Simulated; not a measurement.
All-electron atom: Ne V in [He] 2s2 2p2. All-electron calculation, Dirac Kohn-Sham, BP86, spin-unpolarised, spherical densities, point nucleus; open shells fill j = l - 1/2 first. Program: a radial shooting solver on a logarithmic mesh with Libxc functionals.

Normalised radial functions P(r) = r R(r) (large component), r in bohr:

r,2p1/2,2p3/2,3s1/2
0.01259,0.0059,0.0057,0.0809
0.01575,0.0090,0.0087,0.0978
0.01986,0.0140,0.0136,0.1181
0.02484,0.0212,0.0208,0.1401
0.03133,0.0326,0.0321,0.1647
0.03951,0.0497,0.0490,0.1899
0.04943,0.0739,0.0730,0.2124
0.06234,0.1103,0.1092,0.2304
0.07862,0.1622,0.1608,0.2378
0.09836,0.2312,0.2296,0.2287
0.124,0.3267,0.3248,0.1950
0.1564,0.4491,0.4470,0.1299
0.1957,0.5919,0.5897,0.0341
0.2468,0.7575,0.7552,-0.0954
0.3088,0.9188,0.9167,-0.2347
0.3894,1.0616,1.0600,-0.3640
0.4911,1.1444,1.1435,-0.4337
0.6144,1.1342,1.1341,-0.3985
0.7748,1.0139,1.0145,-0.2260
0.9771,0.7978,0.7989,0.0713
1.222,0.5455,0.5467,0.4062
1.542,0.3038,0.3048,0.6835
1.944,0.1329,0.1335,0.7811
2.432,0.0453,0.0456,0.6805
3.068,0.0103,0.0104,0.4436
3.838,0.0016,0.0016,0.2148
4.84,0.0001,0.0001,0.0692
6.104,0.0000,0.0000,0.0139

2p1/2: eigenvalue -109.36 eV, 0 radial nodes, <r> = 0.706 bohr, 90 % of the charge inside 1.16 bohr. 2p3/2 (empty): eigenvalue -109.18 eV, 0 radial nodes, <r> = 0.707 bohr, 90 % of the charge inside 1.16 bohr. 3s1/2 (empty): eigenvalue -40.972 eV, 2 radial nodes at r = 0.209, 0.930 bohr, <r> = 2.11 bohr, 90 % of the charge inside 3.08 bohr.

Time and hardware: the calculation behind this needed 0.07 s of wall time on one thread of Arm Neoverse N1. The host was shared with other jobs, which can slow a run.
